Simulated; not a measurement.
Program: an electronic-structure code. Geometries: PBE0-D4/def2-TZVP. ΔE: electronic, gas phase. CCSD(T)/CBS is the MP2 limit (def2-TZVPP, def2-QZVPP) plus CCSD(T) − MP2 in def2-TZVPP, frozen cores. DFT in def2-TZVPP. For Ge outer-core shells are correlated without core-valence functions, which leaves a few kJ/mol of doubt a bond. Scalar relativity is left out up to krypton. One conformer a species, not always the lowest.

Consider the cleavage of the Ge–Ge bond: `[Cl][GeH2][GeH3]` + `CCN` → `CC[NH][GeH3]` + `[Cl][GeH3]`.

```tsv
species	PBE-D4 energy (Eh)
`[Cl][GeH2][GeH3]`	-4616.44161
`CCN`	-135.04570
`CC[NH][GeH3]`	-2212.93028
`[Cl][GeH3]`	-2538.54017
```

**Question.** Work out ΔE.

**Answer.** ΔE = (-2212.93028) + (-2538.54017) − (-4616.44161) − (-135.04570) = 0.01686 Eh = +44.3 kJ/mol. CCSD(T)/CBS gives +32.8 kJ/mol.

Largest T1 diagnostic among the species: 0.011.

In def2-TZVPP, CCSD(T) changes the Hartree–Fock value by +6.4 kJ/mol (the triples alone add −0.2 kJ/mol) and MP2 changes it by +3.7 kJ/mol. Leaving LDA and LC-ωPBE aside and taking each functional with its dispersion term where it has one, the values, not all of them listed here, spread over 16.0 kJ/mol, from B97M-V to PBE-D4. LDA lies −4.6 kJ/mol from PBE without D4.

Wall times of runs on species here (5 to 13 atoms): PBE-D4/def2-TZVPP single point (4 runs), 1 to 5.5 s each on 2 to 4 threads; PBE0-D4/def2-TZVP vibrational analysis (4 runs), 14 to 91 s each on 2 to 4 threads, plus one NVIDIA H100 GPU for one of the runs. They ran on AMD EPYC 7R13 or Arm Neoverse V1 (where recorded). Some hosts and some GPUs were shared with other jobs. The program was a development build.
